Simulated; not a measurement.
The numbers below are computed, except where a source is named.
Species: Sg III. Configuration: [Rn] 5f14 6d3 7s1.

Code: a radial shooting solver on a logarithmic mesh with Libxc functionals. Model: scalar-relativistic Kohn-Sham, r2SCAN, spin-polarised, spherical densities, finite nucleus; open shells are filled with parallel spins first (spin-orbit coupling, left out, can overturn this in heavy ions); meta-GGA in the generalised Kohn-Sham scheme; Fermi nuclear charge, rms radius 5.97 fm (estimated from 0.836 A^(1/3) + 0.57 fm).

Energy parts (hartree):
total: -40458.6254
kinetic: 51260.6436
electron-nucleus: -105712.7391
Hartree: 14607.0847
exchange-correlation: -613.6146

Orbitals (lengths in bohr, moments of r in powers of bohr; <r^-3> diverges for s and p1/2):
orbital  occ.  eigenvalue (hartree)   <1/r>      <r>      <r^2>  <r^-3>
1s up       1             -6096.287   163.2  0.01087  0.0001702       -
1s down     1             -6096.287   163.2  0.01087  0.0001702       -
2s up       1             -1210.475   38.59  0.04557   0.002492       -
2s down     1             -1210.471   38.59  0.04557   0.002492       -
2p up       3             -943.5080   29.10  0.04465   0.002455   89280
2p down     3             -943.5043   29.10  0.04465   0.002455   89280
3s up       1             -320.2620   13.95   0.1183    0.01607       -
3s down     1             -320.2617   13.95   0.1183    0.01607       -
3p up       3             -248.2036   11.36   0.1262    0.01853   22980
3p down     3             -248.2032   11.36   0.1262    0.01853   22980
3d up       5             -199.0361   10.31   0.1160    0.01570    2177
3d down     5             -199.0339   10.31   0.1160    0.01570    2177
4s up       1             -89.17816   6.107   0.2529    0.07220       -
4s down     1             -89.17525   6.107   0.2529    0.07220       -
4p up       3             -65.74778   5.123   0.2792    0.08851    6507
4p down     3             -65.74551   5.123   0.2792    0.08851    6507
4d up       5             -46.92210   4.600   0.2884    0.09558   577.3
4d down     5             -46.91907   4.600   0.2884    0.09557   577.3
4f up       7             -28.67173   4.249   0.2763    0.08824   134.4
4f down     7             -28.66877   4.249   0.2762    0.08823   134.4
5s up       1             -22.16470   2.846   0.5077     0.2880       -
5s down     1             -22.15656   2.846   0.5077     0.2881       -
5p up       3             -14.56550   2.381   0.5803     0.3777    1743
5p down     3             -14.55914   2.380   0.5804     0.3778    1742
5d up       5              -7.90331   2.020   0.6620     0.4971   133.8
5d down     5              -7.89781   2.020   0.6619     0.4968   133.7
6s up       1              -4.06405   1.238    1.087      1.321       -
6s down     1              -4.03667   1.247    1.080      1.300       -
6p up       3              -2.21127  0.9450    1.374      2.123   288.3
6p down     3              -2.14005  0.9648    1.348      2.037   303.4
5f up       7              -1.78373   1.520   0.8636     0.8861   19.73
5f down     7              -1.76717   1.530   0.8555     0.8653   19.96
7s up       1              -0.84975  0.4854    2.614      7.606       -
6d up       3              -0.78745  0.6191    2.044      4.790   11.22
7s down     0              -0.68134  0.4667    2.719      8.292       -
6d down     0              -0.64983  0.6344    2.022      4.736   12.27

The highest occupied level is 6d up at -21.428 eV. Spin moment in Bohr magnetons: 4. The spin density at the nucleus is 945 e/bohr^3 (1s 5, 2s -6, 3s 5, 4s 8, 5s 3, 6s -118, 7s 1049). The electron density at the nucleus is 2.34e+07 e/bohr^3 (large components only). Summed over all electrons, <r^2> = 60.34 bohr^2, which gives a Langevin (diamagnetic) susceptibility term of -47.8 x 10^-6 cm^3/mol. The density falls to 0.001 e/bohr^3 at r = 4.04 bohr.

Run time: the run behind this took 0.42 s of wall time on one thread (processor not recorded).
